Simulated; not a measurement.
Ra IV, 85 electrons, occupied as [Hg] 6p5 (the NIST ground configuration). All-electron calculation, Dirac Kohn-Sham, LDA (Slater exchange, Perdew-Wang correlation), spin-unpolarised, spherical densities, finite nucleus; open shells are shared between the two j in proportion to 2j + 1; Fermi nuclear charge, rms radius 5.7211 fm. Program: a radial shooting solver on a logarithmic mesh with Libxc functionals.

Normalised radial functions P(r) = r R(r) (large component), r in bohr:

```
   r/bohr * 6s1/2, o 6p1/2, + 7s1/2 (the largest magnitude, 0.936, reaches the edge; | marks zero, & curves that meet)
 0.002007                             o+*
 0.002742                             |& *
 0.003745                             |& *
 0.005117                             |o+*
 0.006991                             | &*
  0.00955                             |+o*
  0.01305                             |& o
  0.01797                            *+   o
  0.02455                          * +|    o
  0.03353                        *  + |   o
  0.04581                        *  + | o
  0.06259                            &|
   0.0855                        o    | + *
   0.1168                       o     |  +   *
   0.1609                            o|+*
   0.2198                      *   +  |      o
   0.3002                    *    +   |       o
   0.4102                           o | +*
   0.5603                o            |      +       *
   0.7655                    o        |  +   *
    1.046               *     +       |        o
     1.44  *                +         |                       o
    1.968       *                     |+                     o
    2.688                   *         |            o +
    3.672                           * |   o             +
    5.017                             *o        +
    6.854                             &  +
    9.363                             &
```

6s1/2: eigenvalue -58.426 eV, 5 radial nodes at r = 0.0167, 0.0679, 0.175, 0.387, 0.858 bohr, <r> = 1.65 bohr, 90 % of the charge inside 2.34 bohr. 6p1/2: eigenvalue -43.902 eV, 4 radial nodes at r = 0.0564, 0.166, 0.390, 0.907 bohr, <r> = 1.85 bohr, 90 % of the charge inside 2.64 bohr. 7s1/2 (empty): eigenvalue -19.766 eV, 6 radial nodes at r = 0.0167, 0.0679, 0.174, 0.385, 0.832, 1.92 bohr, <r> = 3.54 bohr, 90 % of the charge inside 4.96 bohr.

Timing: the run behind this needed 0.2 s of wall time on one thread (processor not recorded).
